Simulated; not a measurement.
Spin states of [Mo(O)2(OH)]+ ([O]=[Mo+](=[O])[OH]). Each multiplicity (1, 3) was relaxed separately from this start (or a copy with other small noise):

```xyz
5

Mo     0.4383    -0.0718     0.5282
O      1.6878    -0.7748    -0.3066
O     -0.3583    -1.1664     1.4543
O     -0.5763     0.8169    -0.5211
H     -1.1916     1.1961    -1.1547
```

Charge 1. Energies are electronic, without zero-point terms. Only these multiplicities were tried. The multiplicity alone is fixed; the spatial state is the one that the search reached.

What spin state does PBE/def2-TZVP with def2 ECPs (unrestricted) prefer here?

Singlet < triplet. The singlet lies lowest; the triplet follows 52.3 kcal/mol above it.

```tsv
state	ΔE (kcal/mol)	<S²>	point group	bonding	Hessian
singlet	0.0	0.00	C1	same bonds, pyramidal, angles summing to 321°	minimum
triplet	52.3	2.01	C1	same bonds, pyramidal, angles summing to 337°	minimum
```

- singlet: distances Mo1–O2 1.672 Å, Mo1–O3 1.674 Å, Mo1–O4 1.828 Å; angles at Mo1 105, 107, 109°.
- triplet: distances Mo1–O2 1.773 Å, Mo1–O3 1.706 Å, Mo1–O4 1.814 Å; angles at Mo1 105, 115, 117°.

Spin–orbit coupling is left out, which matters for heavy atoms.
